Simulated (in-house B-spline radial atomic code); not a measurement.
Spin-orbit splittings of orbital energies (j = l + 1/2 less j = l - 1/2) and ratios of mean radii (lower j over upper j) along the 14-electron series, configuration [Ne] 3s2 3p2. Computed with an all-electron radial atomic-structure program (B-spline basis): Dirac-Hartree-Fock, average of the configuration, finite nuclei.

```csv
ion,Z,splitting of 3p (eV),radius ratio of 3p,splitting of 2p (eV),radius ratio of 2p
Tm55+,69,262.66,0.94809,1009.98,0.90758
Yb56+,70,281.14,0.94638,1078.55,0.9046
Lu57+,71,300.66,0.94462,1150.88,0.90157
Hf58+,72,321.28,0.94283,1227.15,0.89847
Ta59+,73,343.04,0.941,1307.53,0.89531
W60+,74,366,0.93913,1392.21,0.89209
Re61+,75,390.22,0.93721,1481.39,0.8888
Os62+,76,415.74,0.93526,1575.27,0.88545
Ir63+,77,442.64,0.93326,1674.06,0.88203
Pt64+,78,470.97,0.93122,1777.99,0.87854
Au65+,79,?,?,?,?
Hg66+,80,?,?,?,?
Tl67+,81,565.24,0.92481,2122.98,0.86763
Pb68+,82,600,0.92258,2249.89,0.86385
Bi69+,83,636.56,0.92031,2383.23,0.86
Po70+,84,?,?,?,?
At71+,85,715.41,0.9156,2670.36,0.85205
Rn72+,86,757.86,0.91316,2824.74,0.84795
Fr73+,87,802.48,0.91068,2986.85,0.84378
Ra74+,88,849.35,0.90813,3157.01,0.83951
Ac75+,89,898.61,0.90553,3335.64,0.83516
Th76+,90,950.31,0.90287,3523.01,0.83073
Pa77+,91,1004.65,0.90015,3719.76,0.82619
U78+,92,1061.64,0.89737,3926.02,0.82157
Np79+,93,1121.57,0.89452,4142.68,0.81685
```

Problem. Fill in the row of Au65+.

Solution. splitting of 3p (eV): 500.8; radius ratio of 3p: 0.92913; splitting of 2p (eV): 1887.29; radius ratio of 2p: 0.87497.

Problem. Fill in the row of Hg66+.

Solution. splitting of 3p (eV): 532.2; radius ratio of 3p: 0.92699; splitting of 2p (eV): 2002.19; radius ratio of 2p: 0.87134.

Problem. Fill in the row of Po70+.

Solution. splitting of 3p (eV): 675; radius ratio of 3p: 0.91798; splitting of 2p (eV): 2523.27; radius ratio of 2p: 0.85606.

Problem. With what power of Z does the column «splitting of 2p (eV)» change over this range?

Solution. A fit of the logarithm of its size against log Z from Z = 69 to 93 has slope 4.72. An unscreened hydrogenic electron would give 4 at low Z; screening and relativity both raise the apparent power.

Timing: 25 timed runs behind this took 0.3 to 0.78 s of wall time each (median 0.46 s), on one thread (processor not recorded).
